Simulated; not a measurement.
The numbers below are computed, except where a source is named.
No52+, configuration [Kr] 4d10 4f4.

Level of theory: non-relativistic Kohn-Sham, LB94 model potential, spin-polarised, spherical densities, point nucleus; open shells are filled with parallel spins first (spin-orbit coupling, left out, can overturn this in heavy ions); relativity is left out, which matters for an element this heavy (a radial shooting solver on a logarithmic mesh with Libxc functionals).

Energy parts (hartree):
| part | energy |
|---|---|
| kinetic | 30981.9723 |
| electron-nucleus | -68547.9675 |
| Hartree | 7016.3743 |
(The LB94 potential has no energy functional, so no total or exchange-correlation energy is given.)

Orbitals (lengths in bohr, moments of r in powers of bohr; r(90%) holds 90 % of the orbital's charge):
| orbital | occ. | eigenvalue (hartree) | r(90%) | <r^2> | <1/r> |
|---|---|---|---|---|---|
| 1s down | 1 | -4675.339 | 0.0263 | 0.0002927 | 101.5 |
| 1s up | 1 | -4675.339 | 0.0263 | 0.0002927 | 101.5 |
| 2s down | 1 | -904.0071 | 0.0944 | 0.004455 | 24.18 |
| 2s up | 1 | -903.9910 | 0.0944 | 0.004455 | 24.18 |
| 2p down | 3 | -880.7468 | 0.0836 | 0.003260 | 24.24 |
| 2p up | 3 | -880.7353 | 0.0836 | 0.003260 | 24.25 |
| 3s up | 1 | -301.5290 | 0.219 | 0.02595 | 9.701 |
| 3s down | 1 | -301.4139 | 0.219 | 0.02591 | 9.709 |
| 3p up | 3 | -290.0734 | 0.212 | 0.02351 | 9.671 |
| 3p down | 3 | -289.9834 | 0.211 | 0.02348 | 9.678 |
| 3d up | 5 | -268.7010 | 0.189 | 0.01759 | 9.615 |
| 3d down | 5 | -268.6634 | 0.189 | 0.01757 | 9.620 |
| 4s up | 1 | -136.6690 | 0.425 | 0.1021 | 4.753 |
| 4s down | 1 | -136.3292 | 0.426 | 0.1023 | 4.744 |
| 4p up | 3 | -131.2085 | 0.424 | 0.09989 | 4.705 |
| 4p down | 3 | -130.8602 | 0.424 | 0.1001 | 4.696 |
| 4d up | 5 | -121.2203 | 0.415 | 0.09301 | 4.612 |
| 4d down | 5 | -120.8548 | 0.416 | 0.09323 | 4.605 |
| 4f up | 4 | -108.2234 | 0.384 | 0.07533 | 4.462 |
| 4f down | 0 | -107.8712 | 0.384 | 0.07539 | 4.463 |
| 5s up | 0 | -78.46256 | 0.712 | 0.2960 | 2.773 |
| 5s down | 0 | -78.32902 | 0.713 | 0.2967 | 2.769 |
| 5p up | 0 | -75.78985 | 0.717 | 0.2981 | 2.738 |
| 5p down | 0 | -75.65731 | 0.718 | 0.2989 | 2.735 |

The highest occupied level is 4f up at -2944.9 eV. Summed over all electrons, <r^2> = 2.435 bohr^2, which gives a Langevin (diamagnetic) susceptibility term of -1.93 x 10^-6 cm^3/mol.

The calculation behind this took 0.16 s of wall time on one thread (processor not recorded).
